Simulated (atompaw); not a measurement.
Pseudopotential generation for protactinium: PAW (atompaw), PBEsol, scalar-relativistic.

The input file (atompaw 4.2.0.5):

```
Pa 91
GGA-PBESOL scalarrelativistic loggrid 2001 logderivrange -6 5 276
7 7 6 5 0 0
7 0 1
7 1 0
6 2 1
5 3 2
0 0 0
c
c
c
c
c
v
v
c
c
c
c
v
v
c
c
c
v
c
v
3
2.95 2.35 2.70 2.00
n
n
y
3.5
n
y
1.1
n
custom polynom2 7 10 vanderbiltortho sinc
4 0 troulliermartins
2.85
2.40
2.50
2.95
2.95
2.95
1.20
1.20
PWSCFOUT
UPFDX 0.0125d0 UPFXMIN -7.d0 UPFZMESH 91.d0
END
```

Command:

```bash
atompaw < Pa.input > Pa.log
```

The program printed (summary file):

```
Completed calculations for Pa (AE)

 Exchange-correlation type: GGA, Perdew-Burke-Ernzerhof modified (PBEsol)

 Radial integration grid is logarithmic
 r0 =   7.6178356E-05 h =   6.9322304E-03   n =      2001 rmax =   8.0000000E+01

 Scalar relativistic calculation

 AEatom converged in  38 iterations
   nz     =  91.00
   delta  =       9.342980529793E-15

 All Electron Orbital energies:
  n  l      occupancy      energy
  1  0      2.0000000E+00 -8.3071176E+03
  2  0      2.0000000E+00 -1.5470777E+03
  3  0      2.0000000E+00 -3.8939984E+02
  4  0      2.0000000E+00 -9.8772115E+01
  5  0      2.0000000E+00 -2.2091747E+01
  6  0      2.0000000E+00 -3.8008171E+00
  7  0      1.0000000E+00 -6.7315159E-01
  2  1      6.0000000E+00 -1.2894611E+03
  3  1      6.0000000E+00 -3.1772598E+02
  4  1      6.0000000E+00 -7.5360658E+01
  5  1      6.0000000E+00 -1.4904956E+01
  6  1      6.0000000E+00 -2.0867315E+00
  7  1      0.0000000E+00 -3.8656463E-01
  3  2      1.0000000E+01 -2.5467662E+02
  4  2      1.0000000E+01 -5.1505053E+01
  5  2      1.0000000E+01 -7.2782575E+00
  6  2      1.0000000E+00 -5.7657214E-01
  4  3      1.4000000E+01 -2.6081601E+01
  5  3      2.0000000E+00 -6.1001091E-01

 Total energy
   Total                    :   -54397.94586890996288

 ---
 Completed calculations for Pa (SC)

 Exchange-correlation type: GGA, Perdew-Burke-Ernzerhof modified (PBEsol)

 Radial integration grid is logarithmic
 r0 =   7.6178356E-05 h =   6.9322304E-03   n =      2001 rmax =   8.0000000E+01

 Scalar relativistic calculation

 SCatom converged in   4 iterations
   nz     =  91.00
   delta  =       3.093646967606E-15

 Valence Electron Orbital energies:
  n  l      occupancy      energy
   6  0      2.0000000E+00 -3.8008171E+00
   7  0      1.0000000E+00 -6.7315159E-01
   6  1      6.0000000E+00 -2.0867315E+00
   7  1      0.0000000E+00 -3.8656464E-01
   6  2      1.0000000E+00 -5.7657215E-01
   5  3      2.0000000E+00 -6.1001091E-01

 Total energy
   Total                    :   -54397.94586889838683
   Valence                  :     -981.83225888524328

 PAW parameters:
       lmax =            3
         rc =    2.9513423873679718
        irc =         1525
   rc_shape =    2.3641589395233007
    rc_vloc =    2.7157580154843934
    rc_core =    2.0017923789567220
   Vloc: Norm-conserving Troullier-Martins with l= 4;e=   0.0000E+00
   Projector type: improved polynomial pseudization + Vanderbilt ortho.
   Sinc^2 compensation charge shape zeroed at   2.3642E+00

 Number of basis functions     8
 No.   n  nodes  l      Energy         Cp coeff         Occ
  1    6    5    0   -0.3800817E+01  0.3214637E+01  0.2000000E+01
  2    7    6    0   -0.6731516E+00  0.4859533E+01  0.1000000E+01
  3    6    4    1   -0.2086731E+01  0.1272626E+01  0.6000000E+01
  4    7    5    1   -0.3865646E+00  0.1425180E+02  0.0000000E+00
  5    6    3    2   -0.5765722E+00  0.5054977E+01  0.1000000E+01
  6  999    4    2    0.3500000E+01  0.2016142E+00  0.0000000E+00
  7    5    1    3   -0.6100109E+00  0.1826112E+02  0.2000000E+01
  8  999    2    3    0.1100000E+01  0.2492922E+02  0.0000000E+00

 Eigenvalues of overlap operator (in the basis of projectors):
    1        1.08235070E+00
    2        1.28495798E+00
    3        1.64893425E+01
    4        3.42227726E+01
    5        3.18992277E+02
    6        1.67675027E+03
    7        3.17806218E+03
    8        2.01242020E+04

 Orbital leakage outside PAW augmentation regions
   orb  is_core?  %out_of_sphere
   1 0    T           0.00
   2 0    T           0.00
   3 0    T           0.00
   4 0    T           0.00
   5 0    T           0.00
   6 0    F           0.82
   7 0    F          76.75
   2 1    T           0.00
   3 1    T          -0.00
   4 1    T          -0.00
   5 1    T           0.00
   6 1    F           5.57
   7 1    F          92.81
   3 2    T           0.00
   4 2    T          -0.00
   5 2    T           0.00
   6 2    F          45.32
   4 3    T           0.00
   5 3    F           6.19

 Summary of PAW energies
   Total valence energy     :   -981.83224109155742
   Smooth energy            :     25.09231776153312
   One center               :  -1006.92455885309050
   Smooth kinetic           :     19.44766192032176
   Vloc energy              :     -4.57789887341745
   Smooth exch-corr         :     -6.47822812297155
   One-center xc            :   -905.26750643239939
```

A Bessel basis up to 400 Ry misses an occupied level by 0.04 Ry, so cutoffs were not judged. Note: ghost state, extra bound levels that the all-electron valence spectrum of the same l lacks: s at -91.3 eV (other channels not judged).

The run took about 9.8 s on one core of a shared server CPU.
